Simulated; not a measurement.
A set of 12 reactions (isomerisation), with CCSD(T)/CBS values in kJ/mol:

```tsv
reaction	ΔE
`N[SiH](O)BO` → `NB(O)O[SiH3]`	-192.9
`Cl[SiH](Cl)[GeH3]` → `Cl[SiH2][GeH2][Cl]`	31.8
`C=C/C=C/C` → `C=C=CCC`	64.0
`Cc1ccc(C)nc1` → `NCc1ccccc1`	13.6
`CC1=CCCCC1` → `C1C[C@H]2CC[C@@H]1C2`	-20.2
`OCCN[SiH3]` → `CN(C)[SiH2]O`	-157.3
`[CH3][AlH][O][SiH2]C` → `C[C](O)([AlH2])[SiH3]`	430.9
`Cc1ccc(C)nc1` → `Cc1ccccc1N`	-17.2
`[CH3][Sn]([SH])([Cl])[Cl]` → `C[S][SnH]([Cl])[Cl]`	56.6
`CC1=CCCCC1` → `CCC#CCCC`	131.8
`CC1=CCCCC1` → `C=C1CCCCC1`	7.1
`CC1=CCCCC1` → `CCC1C=CCC1`	26.6
```

Program: an electronic-structure code. Geometries: PBE0-D4/def2-TZVP. ΔE: electronic, gas phase. CCSD(T)/CBS is the MP2 limit (def2-TZVPP, def2-QZVPP) plus CCSD(T) − MP2 in def2-TZVPP, frozen cores. DFT in def2-TZVPP. B3LYP here is the variant with VWN-RPA as its local correlation; programs differ in this. def2 core potentials past Kr. For Ge, Sn outer-core shells are correlated without core-valence functions, which leaves a few kJ/mol of doubt a bond. Scalar relativity is left out up to krypton. Each species was taken in one conformer, which may not be the lowest.

Problem. Give the mean, mean absolute and largest difference (level minus CCSD(T)/CBS, kJ/mol) for: PBE-D4, r2SCAN-D4, PBE0-D4, PBE, r2SCAN, B3LYP, HF/def2-TZVPP, SCS-MP2/def2-TZVPP, CCSD/def2-TZVPP, CCSD(T)/def2-TZVPP, HF/def2-QZVPP, HF/CBS(def2), MP2/CBS(def2), CCSD/CBS(def2). (Best estimate.)

Solution. The program gave:
```json
{"level": "PBE-D4", "mean": "0.2", "mean absolute": "8.2", "largest": "-33.0"}
{"level": "r2SCAN-D4", "mean": "1.5", "mean absolute": "4.0", "largest": "8.3"}
{"level": "PBE0-D4", "mean": "0.2", "mean absolute": "6.4", "largest": "-18.4"}
{"level": "PBE", "mean": "0.6", "mean absolute": "7.7", "largest": "-27.6"}
{"level": "r2SCAN", "mean": "1.5", "mean absolute": "4.0", "largest": "8.6"}
{"level": "B3LYP", "mean": "1.6", "mean absolute": "7.7", "largest": "29.0"}
{"level": "HF/def2-TZVPP", "mean": "1.0", "mean absolute": "12.7", "largest": "-30.3"}
{"level": "SCS-MP2/def2-TZVPP", "mean": "-0.8", "mean absolute": "4.1", "largest": "-9.8"}
{"level": "CCSD/def2-TZVPP", "mean": "0.0", "mean absolute": "2.5", "largest": "-6.7"}
{"level": "CCSD(T)/def2-TZVPP", "mean": "0.1", "mean absolute": "2.1", "largest": "4.9"}
{"level": "HF/def2-QZVPP", "mean": "1.1", "mean absolute": "12.8", "largest": "32.5"}
{"level": "HF/CBS(def2)", "mean": "1.1", "mean absolute": "12.8", "largest": "32.9"}
{"level": "MP2/CBS(def2)", "mean": "-0.9", "mean absolute": "4.3", "largest": "12.6"}
{"level": "CCSD/CBS(def2)", "mean": "-0.1", "mean absolute": "1.5", "largest": "6.6"}
```

The largest T1 diagnostic in the set is 0.013, for `N[SiH](O)BO` (customary mark 0.02).

CCSD(T)/CBS is a level of theory with its own doubt, and the functionals carry their triple-zeta basis error, so these figures describe this set and don't rank the functionals.

Wall-clock times of runs on species here (8 to 19 atoms): PBE-D4/def2-TZVPP single point (20 runs), 1.3 to 9.5 s each on 2 to 4 threads, plus one NVIDIA H100 GPU for 8 of the runs; PBE0-D4/def2-TZVPP single point (20 runs), 1.4 to 11 s each on 2 to 4 threads, plus one NVIDIA H100 GPU for 8 of the runs; r2SCAN-D4/def2-TZVPP single point (20 runs), 1.9 to 12 s each on 2 to 4 threads, plus one NVIDIA H100 GPU for 8 of the runs; PBE0-D4/def2-TZVP relaxation (20 runs), 8.5 s to 1.7 min each on 2 to 4 threads, plus one NVIDIA H100 GPU for 8 of the runs; CCSD(T)/def2-TZVPP single point (20 runs), 13 s to 11 min each on 2 to 4 threads, plus one NVIDIA H100 GPU for 9 of the runs; PBE0-D4/def2-TZVP vibrational analysis (9 runs), 82 s to 4 min each on 4 threads. They ran on various AMD EPYC, Arm Neoverse and Intel Xeon processors (where recorded). Some hosts and some GPUs were shared with other jobs. The program was a development build.
